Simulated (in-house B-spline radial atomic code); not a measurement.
Settings and results of a run for neutral radon. Method: scalar-relativistic (X2C) r2SCAN, spin-polarised, spherical fractional occupations, Fermi nucleus of rms radius 5.6915 fm. Calculated with a radial B-spline atomic code at the basis-set limit.

Command:
```bash
python run_scf.py task.json out
```
Settings (nuclear radius in fm, mass in u):
```
Z                86
configuration    [Xe] 4f14 5d10 6s2 6p6
hamiltonian      x2c
method           r2scan
spin_polarised   True
nucleus          fermi
rms_radius       5.6915
atomic_mass      222.01758
speed_of_light   137.035999084
```

Output (hartree, bohr):
```
 radial grid: 76 intervals, B-splines of order 8, outer radius 50 bohr

 iter        energy (Eh)    residual
    1      -23562.665800    1.90e-01
    2      -23562.681199    2.69e-03
    3      -23562.681227    1.05e-03
    4      -23562.681229    5.13e-04
    5      -23562.681230    3.05e-05
    6      -23562.681230    6.49e-06
    7      -23562.681230    3.24e-06
    8      -23562.681230    5.21e-07

 total energy                    -23562.68123
 kinetic                           27947.9835
 electron-nucleus                 -60081.9532
 Hartree                            9001.3273
 exchange-correlation               -430.0389

 orbital      occ     eigenvalue          <r>       <r^2>       <1/r>       r_max
 1s up      1.000     -3611.5585    0.0141465 0.000285958     123.836    0.008087
 1s down    1.000     -3611.5585    0.0141465 0.000285958     123.836    0.008087
 2s up      1.000      -658.6161    0.0622987  0.00466819     29.3844     0.05321
 2s down    1.000      -658.6161    0.0622987  0.00466819     29.3844     0.05321
 2p up      3.000      -561.9377    0.0572607  0.00403181     22.6462     0.04413
 2p down    3.000      -561.9377    0.0572607  0.00403181     22.6462     0.04413
 3s up      1.000      -162.0412     0.162415   0.0303428     10.4755      0.1508
 3s down    1.000      -162.0412     0.162415   0.0303428     10.4755      0.1508
 3p up      3.000      -134.4400     0.164836   0.0316439     8.70758      0.1514
 3p down    3.000      -134.4400     0.164836   0.0316439     8.70758      0.1514
 3d up      5.000      -106.3701     0.150564   0.0265281     7.95877      0.1239
 3d down    5.000      -106.3701     0.150564   0.0265281     7.95877      0.1239
 4s up      1.000       -38.9176     0.356517    0.143583     4.37882       0.338
 4s down    1.000       -38.9176     0.356517    0.143583     4.37882       0.338
 4p up      3.000       -29.7824     0.380067    0.164244     3.74401      0.3569
 4p down    3.000       -29.7824     0.380067    0.164244     3.74401      0.3569
 4d up      5.000       -19.2618     0.398774    0.183363     3.32658      0.3626
 4d down    5.000       -19.2618     0.398774    0.183363     3.32658      0.3626
 5s up      1.000        -7.5011     0.772214    0.667208     1.84086      0.7222
 5s down    1.000        -7.5011     0.772214    0.667208     1.84086      0.7222
 5p up      3.000        -4.8210     0.869828    0.850877     1.55487      0.7995
 5p down    3.000        -4.8210     0.869828    0.850877     1.55487      0.7995
 4f up      7.000        -8.0244     0.407607    0.196741     2.94772      0.3218
 4f down    7.000        -8.0244     0.407607    0.196741     2.94772      0.3218
 5d up      5.000        -1.7305       1.0781      1.3329     1.22219      0.9351
 5d down    5.000        -1.7305       1.0781      1.3329     1.22219      0.9351
 6s up      1.000        -0.8212      1.88448     4.00566    0.698632        1.66
 6s down    1.000        -0.8212      1.88448     4.00566    0.698632        1.66
 6p up      3.000        -0.2966      2.46067     6.92976    0.520386       2.057
 6p down    3.000        -0.2966      2.46067     6.92976    0.520386       2.057
```

Time taken, with all properties: 0.74 s on 1 thread of Arm Neoverse V1 (shared host).

One-electron X2C: radii and densities carry no picture-change correction, so inner-shell <1/r> comes out high (for 1s by about 2 % at Z = 33, 5 % at 54, 10 % at 75, 30 % at 118) and <r> low.
